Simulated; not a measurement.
Correcting a cheap level on molecular compounds of Au

The vertical ionisation energy (cation less neutral) in eV of 7 molecular compounds of Au: x at B2PLYP/def2-TZVPP, y at CCSD(T)/def2-TZVPP. Shapes, held fixed at every level: PBE0-D4/def2-TZVP. Flexible molecules stand in one conformer, not always the lowest. Programs: an electronic-structure code.

| molecule | x (eV) | y (eV) |
| --- | --- | --- |
| C4H9AuN2 (SMILES CC#[N+][Au-][N](C)C) | 6.27 | 6.23 |
| Au(NH3)(SH) | 7.78 | 7.76 |
| C3H6AuNO (SMILES CC#[N+][Au-][O]C) | 7.80 | 7.76 |
| AuSi2NH8O (SMILES [OH2+][Au-][N]([SiH3])[SiH3]) | 8.09 | 8.14 |
| AuSH (SMILES [SH][Au]) | 9.00 | 8.93 |
| AuBr (bromogold) | 10.02 | ? |
| AuOH (SMILES [OH][Au]) | 10.04 | 9.84 |

Q: Fit y = c + s·x to the known rows and predict y for AuBr.

A: 
1. Means of the 6 rows: x = 8.1633, y = 8.110.
2. Σ(Δx)² = 8.0909, Σ(Δx·Δy) = 7.7513, so the slope is 7.7513/8.0909 = 0.95803.
3. Intercept: 8.110 − (0.95803) × 8.1633 = 0.289. The largest residual of the fit is 0.10.
4. AuBr: 0.289 + 0.95803 × 10.02 = 9.89 eV.

CCSD(T)/def2-TZVPP gives 9.92 eV, so the prediction is off by -0.03 eV, within the largest residual. Uncorrected, B2PLYP/def2-TZVPP misses it by +0.10 eV, and the other rows by 0.07 on average. The line overshoots: the miss goes from +0.10 to -0.03. Left out in turn, the other rows are missed by 0.08 eV on average, worse than no correction. Cations run unrestricted. For atoms past krypton def2 sets carry core potentials with scalar relativity. Relativity is left out for Br. Outer-core shells of Au, Br are correlated, in sets that cover them unevenly.

Run times: 14 timed runs behind this (inputs of 2 to 16 atoms) took 1.4 to 27 s of wall time each (median 6.3 s), on 2 threads of AMD EPYC 7R13 (where recorded), plus one NVIDIA H100 GPU for 7 of the runs. Launch command of the longest: `dft run in.yaml --threads 2 --pin off --events-out ev --progress --plain --max-ram 32768MiB --backend cuda --devices 0, --max-vram 18GiB`. Some hosts and some GPUs were shared with other jobs. The program was a development build.
